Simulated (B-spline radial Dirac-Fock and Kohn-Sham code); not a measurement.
**Photoemission from Md³⁺ at 10100 eV, detector at θ = 30°, φ = 0°**

System: the Md³⁺ ion in the configuration [Rn] 5f12. Calculated with a radial atomic solver, using Dirac-Hartree-Slater photoionisation with a Latter tail; cross sections with all multipoles, angular parameters from the dipole term and its interference with E2. Thresholds are orbital energies of the model. For linearly polarised light dσ/dΩ = σ/(4π) [1 + β P₂(cos θ) + (δ + γ cos²θ) sin θ cos φ], with θ from the polarisation vector and φ the angle between the beam and the projection of the electron momentum on the plane normal to the polarisation. The dipole factor is 1 + βP₂ and the non-dipole term is the rest of the bracket. Open shells are filled statistically over j.

Input file task.json (cfg lists n, l and occupation; rrms is the nuclear radius in fm):

```json
{"items": [{
  "Z": 101,
  "q": 3,
  "cfg": [[1, 0, 2], [2, 0, 2], [2, 1, 6], [3, 0, 2], [3, 1, 6], [3, 2, 10], [4, 0, 2], [4, 1, 6], [4, 2, 10], [4, 3, 14], [5, 0, 2], [5, 1, 6], [5, 2, 10], [5, 3, 12], [6, 0, 2], [6, 1, 6]],
  "A": 258,
  "rrms": 5.8921,
  "do": "xps",
  "hv": [50.6, 60, 80, 100, 111.0, 200, 215.0, 226.0, 323.0, 476.0, 600, 676.0, 1020.0, 1050.0, 1480.0, 1640.0, 1760.0, 2640.0, 2680.0, 4910.0, 6050.0, 6740.0, 7760.0, 8047.8, 9590.0, 9650.0, 10100.0, 11500.0, 12000, 15000]
}]}
```

Launch: `python xray2_run.py task.json out`

```csv
subshell,threshold (eV),σ (kb),β,γ,δ,dipole factor,non-dipole term,dσ/dΩ (kb/sr)
3s,7446.3,5.36,1.62,1.18,-0.006,2.014,+0.441,1.05
3p1/2,7044.5,8.28,1.46,0.25,0.005,1.910,+0.095,1.32
3p3/2,5573.9,18.1,1.54,-0.10,0.024,1.965,-0.024,2.80
3d3/2,4931.9,17.1,1.28,0.41,0.136,1.801,+0.221,2.76
3d5/2,4650.4,21.5,1.26,0.64,0.124,1.786,+0.301,3.56
4s,2031.4,1.84,1.69,0.23,-0.011,2.059,+0.079,0.312
4p1/2,1840.9,2.50,1.68,0.04,-0.015,2.049,+0.007,0.409
4p3/2,1437.7,4.88,1.73,0.07,0.028,2.080,+0.039,0.823
4d3/2,1134.0,3.72,1.43,0.85,0.113,1.896,+0.376,0.673
4d5/2,1062.4,4.68,1.29,0.99,0.114,1.807,+0.428,0.832
4f5/2,660.8,0.914,0.92,1.54,0.337,1.572,+0.748,0.169
4f7/2,640.6,1.08,0.87,1.56,0.349,1.541,+0.761,0.199
5s,497.9,0.543,1.71,0.10,-0.012,2.068,+0.031,0.0907
5p1/2,417.7,0.684,1.70,0.07,-0.016,2.065,+0.019,0.113
5p3/2,311.5,1.27,1.76,0.13,0.028,2.099,+0.062,0.218
5d3/2,192.9,0.810,1.45,0.93,0.106,1.909,+0.404,0.149
5d5/2,177.1,1.00,1.29,1.05,0.111,1.806,+0.450,0.180
5f5/2,45.02,0.109,0.91,1.55,0.330,1.566,+0.747,0.0201
5f7/2,42.53,0.126,0.85,1.57,0.342,1.533,+0.760,0.0230
6s,98.24,0.114,1.71,0.07,-0.012,2.071,+0.021,0.0190
6p1/2,73.29,0.123,1.71,0.08,-0.016,2.068,+0.023,0.0204
6p3/2,55.50,0.198,1.76,0.14,0.028,2.103,+0.068,0.0343
```
